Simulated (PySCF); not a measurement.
## Unknown compound

The spectra below were simulated for a compound C$_{7}$H$_{9}$N.

1H NMR (400 MHz, computed): δ 7.64 (t, 1H), 7.15 (d, 2H), 2.61 (s, 6H).

13C{1H} NMR (computed): δ 166.9 (C, 2C), 142.0 (CH), 125.0 (CH, 2C), 27.4 (CH3, 2C).

Method: coordinates at the PBE0-D3(BJ)/def2-TZVP level, shielding tensors at B97-2/pcSseg-2 (GIAO), in PySCF 2.14 (one averaged value for each set of equivalent atoms, relativity neglected, gas phase, one conformer).

Shifts are taken against calculated references (same method and geometry level): 1H, 13C vs TMS.

**Question.** Which candidate is it?
A. Cc1cccc(C)n1
B. NCc1ccccc1
C. CCc1ccncc1

**Answer.** A. 

The formula gives 4 degrees of unsaturation (1 ring in the answer). 4 carbon signals for 7 carbons: some carbons are equivalent by symmetry or fast rotation. Carbon types of the structure: 2 × C, 3 × CH, 2 × CH3, which accounts for all hydrogens. δC 166.9: substituted aromatic carbon next to a ring nitrogen. δC 142.0, 125.0: aromatic CH. δC 27.4: methyl carbon on an aromatic ring; a saturated carbon with 1 carbon neighbour and no heteroatom attached. δH 7.64, 7.15: hydrogen on an aromatic CH; ring-current deshielding. δH 2.61: hydrogen on a methyl carbon on an aromatic ring; benzylic-type position, deshielded by the ring.

The others: CCc1ccncc1 would give 5 carbon signals, not 4; NCc1ccccc1 would give 5 carbon signals, not 4.

Shifts are as computed. Against solution values, carbons near 30 ppm lie about +3 ppm off and those near 130 ppm about +7 ppm. Of 1211 compounds with measured shifts, 218 miss one by over three times the rms of a fit or turn the order of signals round; such compounds aren't used in these exercises. No couplings were computed; multiplicities are counted from neighbouring protons, with m where these are inequivalent, close in shift, in a saturated or five-membered ring or joined by F or P, and br s for small geminal =CH2 splittings.

Time and hardware: 3 timed runs behind this (B97-2/pcSseg-2 NMR shielding; inputs of 17 atoms) took 81 s to 3.1 min of wall time each, on 2 threads of various AMD EPYC and Intel Xeon processors. The hosts were shared with other jobs.
